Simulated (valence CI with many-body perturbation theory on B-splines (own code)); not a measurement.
**Cf²⁷⁺: magnetic and hyperfine properties of the levels**

Calculated by valence CI with perturbative core correlation (CI+MBPT): three valence electrons over a frozen Dirac-Fock core [Xe] 4f14, radial functions for each j: 7 s, 7 p, 8 d, 6 f, 4 g, 1 h, with the one-electron correlation potential Σ1 (screened to all orders), the two-electron term Σ2, the three-electron term Σ3, Breit, model QED; selected single and double excitations, second order for the rest, scaled by the run's own slope (own B-spline code, finite nucleus).

The last digits are not significant, and no measured levels were compared; by estimate large intervals hold to a few tenths of a per cent, small ones and those within an open d or f shell to about a per cent. Excitations out of the core, of the other parity, are not computed and may begin above about 93.9 eV (a cautious bound); beyond it only levels of the ground parity were kept, without lifetimes.

A/g_I is the dipole constant over the nuclear g factor μ/I (μ in nuclear magnetons, uniformly magnetised nucleus), B/Q the quadrupole constant per barn. Both hold the static response of the core; the bare values leave it out. Large factors of s and p1/2 electrons are usually good to 5 to 10 %; those of open d and f shells near neutrality can be off by tens of per cent, and small factors of p3/2, d and f electrons come from cancelling terms and can be off by a factor of two or in sign, in half-filled shells by more. B is blank for J = 1/2, where it vanishes, and for nearly pure S terms. Energies count from the lowest level.

Levels are named by their leading jj configuration (3d3/2^4 stands for four electrons in 3d with j = 3/2), which in mixed levels can hold well under half, so a name can repeat and another be missing. Letters in brackets count levels of one name in rising energy.

```
                    Level  E (cm⁻¹)      g  A/g_I (MHz)  A/g_I bare  B/Q (MHz/b)  B/Q bare
          (5d3/2^3) J=3/2         0  0.722        19500       18300       -13800    -12700
(5d3/2^2 5d5/2) J=5/2 [a]    117310  1.059         9630       10200        -7540     -7040
    (5d3/2^2 5d5/2) J=3/2    128720  1.185         6680        8070        -2350     -2130
    (5d3/2^2 5d5/2) J=7/2    138450  1.047        10600       11200         5070      4430
    (5d3/2^2 5d5/2) J=9/2    139370  1.041        11000       11600        14300     12700
    (5d3/2^2 5d5/2) J=1/2    139510  1.829       -13500       -8870                       
(5d3/2^2 5d5/2) J=5/2 [b]    184190  1.253         4800        6570        22300     20100
(5d3/2 5d5/2^2) J=7/2 [a]    253300  1.125         7230        8060        -2100     -1980
    (5d3/2 5d5/2^2) J=9/2    263340  1.139         7530        8570         3230      2680
(5d3/2 5d5/2^2) J=3/2 [a]    271400  1.121         8660        9700       -13000    -11800
    (5d3/2 5d5/2^2) J=1/2    277160  1.503        -6630       -4190                       
(5d3/2 5d5/2^2) J=5/2 [a]    279540  1.298          873        2450        16100     14600
   (5d3/2 5d5/2^2) J=11/2    282800  1.089         9000        9760        27800     25200
(5d3/2 5d5/2^2) J=5/2 [b]    297220  1.095         9610       10500        -5870     -5330
(5d3/2 5d5/2^2) J=7/2 [b]    298920  1.092         9280       10100         5970      5580
(5d3/2 5d5/2^2) J=3/2 [b]    337160  0.889        16500       16500        17900     16300
          (5d5/2^3) J=9/2    398680  1.166         5820        6860         1880      1750
          (5d5/2^3) J=3/2    424010  1.138         6410        7260         1210      1120
          (5d5/2^3) J=5/2    445040  1.171         5800        6880         1730      1610
       (5d3/2^2 6s) J=3/2   1446500  0.511      -128000     -120000          823       764
       (5d3/2^2 6s) J=5/2   1453200  1.028       164000      155000          586       555
       (5d3/2^2 6s) J=1/2   1493500  2.100       744000      704000
```

The calculation behind this needed 74 s of wall time on one thread of Intel Xeon at 2.3 GHz. The host was shared with other jobs, which can slow a run.
